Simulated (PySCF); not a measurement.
In(Cl)2(Me)(SH2) (CH₅Cl₂InS), SMILES S.[CH3][In]([Cl])[Cl] (of its parts, which are bonded in the computed structure), neutral, multiplicity 1.

Coordinates come from a B3LYP-D3(BJ)/def2-SVP optimisation. The structure was generated by enumeration; whether it is a known compound was not checked. The def2 effective core potentials stand for the cores of In; spin–orbit coupling is left out.

These are PySCF with PBE/def2-TZVP values and carry that method's errors.

Isolated molecule, no solvent.

| Property | Value |
|---|---|
| total energy | -1549.40830 hartree |
| highest occupied level | -6.85 eV |
| lowest empty level | -2.20 eV |
| orbital gap | 4.65 eV |
| dipole moment | 4.76 D |
| quadrupole, principal values (traceless, Buckingham form, about the centre of nuclear charge) | -12.04, 0.76, 11.28 D·Å |
| mean static polarisability | 100.5 bohr³ (14.90 Å³) |
| polarisability, principal values | 93.8, 102.6, 105.2 bohr³ |
